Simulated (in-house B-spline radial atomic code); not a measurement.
Values are calculated unless marked as measured or tabulated.
**Extrapolating the RPA correlation energy in partial waves: Hs II (Hs+)**

All-electron RPA on Hartree-Fock orbitals from an all-electron radial atomic-structure program (B-spline basis), scalar-relativistic (spin-free one-electron X2C), finite nucleus, configuration [Rn] 5f14 6d5 7s2, highest spin. Without the two-electron picture change, the correlation of inner shells comes somewhat too large for so heavy an element. With empty states up to angular momentum L the sums are:

| L | E_c(L) (hartree) |
| --- | --- |
| 5 | -8.130432 |
| 6 | -8.780617 |
| 7 | -9.136924 |
| 8 | -9.344865 |

For large l each further wave adds A/(l + 1/2)⁴, because the basis must build the cusp where two electrons meet.

Problem. Estimate the limit from L = 7 and L = 8.

Solution. Wave 8 adds -0.207941, against a sum of (l + 1/2)⁻⁴ of 1.91569e-04, so A = -1085.5. The sum over l > 8 is ζ(4, 9.5) = 4.5445e-04, close to 1/(3 × 9³) = 4.5725e-04. The tail is -0.493295 and the limit -9.83816 hartree.

Problem. How good is the estimate?

Solution. A run to L = 11 sums to -9.59611 and extrapolates to -9.76269 hartree, 18.61 millihartree from the run before, so it has not settled and is itself too deep. The estimate differs from that by -75.47 millihartree, while the bare sum at L = 8 misses 417.8 millihartree (4.3 %).

Timing: 7 timed runs behind this needed 14 to 27 s of wall time each (median 20 s), on one thread (processor not recorded).
